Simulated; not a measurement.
The numbers below are computed, except where a source is named.
Hs2+, configuration [Rn] 5f14 6d5 7s1. Level of theory: scalar-relativistic Kohn-Sham, PBE, spin-polarised, spherical densities, point nucleus; open shells are filled with parallel spins first (spin-orbit coupling, left out, can overturn this in heavy ions); hard spherical wall at 12 bohr (a radial shooting solver on a logarithmic mesh with Libxc functionals).

Normalised radial functions P(r) = r R(r), r in bohr:

```
   r/bohr * 6s down, o 6p up, + 6d down (the largest magnitude, 1.21, reaches the edge; | marks zero, & curves that meet)
 0.002531                             &   *
  0.00297                             +o  *
 0.003458                             +o  *
 0.004026                             +o  *
 0.004724                             +o  *
   0.0055                             +o *
 0.006402                             + o*
 0.007513                             + &
 0.008747                             + &
  0.01018                             +* o
  0.01195                            *+  o
  0.01391                           * +   o
  0.01619                          *  |+  o
    0.019                         *   |+   o
  0.02212                        *    |+   o
  0.02576                       *     |+   o
  0.03022                       *     | + o
  0.03519                        *    | +o
  0.04096                          *  | o+
  0.04807                             &   +
  0.05596                           o |  *+
  0.06515                         o   |   + *
  0.07584                       o     |   +   *
    0.089                       o     |   +   *
   0.1036                        o    | +  *
   0.1206                          o  +*
   0.1416                        *  + |o
   0.1648                    *    +   |    o
   0.1918                  *    +     |       o
   0.2251                     * +     |        o
   0.2621                         + * |     o
   0.3051                            +o      *
    0.358                      o      |  +          *
   0.4168                 o           |      +       *
   0.4852                 o           |        +*
   0.5694                     o      *|       +
   0.6629                *            o    +
   0.7718       *                     +         o
   0.9057  *                   +      |                 o
    1.054   *             +           |                      o
    1.227        *    +               |                      o
     1.44           +  *              |                   o
    1.677           +        *        |               o
    1.952             +          *    |          o
    2.273               +           * |      o
    2.667                  +         *|  o
    3.105                      +      *o
    3.614                        +    *o
    4.241                          +  &
    4.938                            +&
    5.748                            +&
    6.746                             &
    7.853                             &
```

6s down: eigenvalue -123.93 eV, 5 radial nodes at r = 0.0110, 0.0477, 0.124, 0.270, 0.566 bohr, <r> = 1.02 bohr, 90 % of the charge inside 1.43 bohr. 6p up: eigenvalue -67.180 eV, 4 radial nodes at r = 0.0478, 0.135, 0.304, 0.659 bohr, <r> = 1.29 bohr, 90 % of the charge inside 1.85 bohr. 6d down (empty): eigenvalue -20.508 eV, 3 radial nodes at r = 0.124, 0.320, 0.765 bohr, <r> = 1.88 bohr, 90 % of the charge inside 2.83 bohr.

Timing: the calculation behind this took 0.52 s of wall time on one thread (processor not recorded).
